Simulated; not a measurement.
Harmonic frequencies (cm⁻¹) at PBE0-D4/def2-TZVP from the program: 94, 155, 230, 358, 436, 530, 633, 659, 670, 713, 766, 896, 958, 972, 982, 1107, 1164, 1443, 1750, 2250, 2281, 3133, 3140, 3225.

(1) Which molecule is it?
A. `C=C1[SiH2]C1Br`
B. `S=C[CH2][GeH3]`
C. `N[SiH](N)S`
D. `[CH3][SnH]([OH])[SH]`

Answers

(1) A.

Wall-clock times of runs on species here: PBE0-D4/def2-TZVP vibrational analysis (4 runs), 2 to 3.4 min each. They ran on 2 to 4 threads of various Arm Neoverse and Intel Xeon processors (where recorded). Some shared hosts; development build.
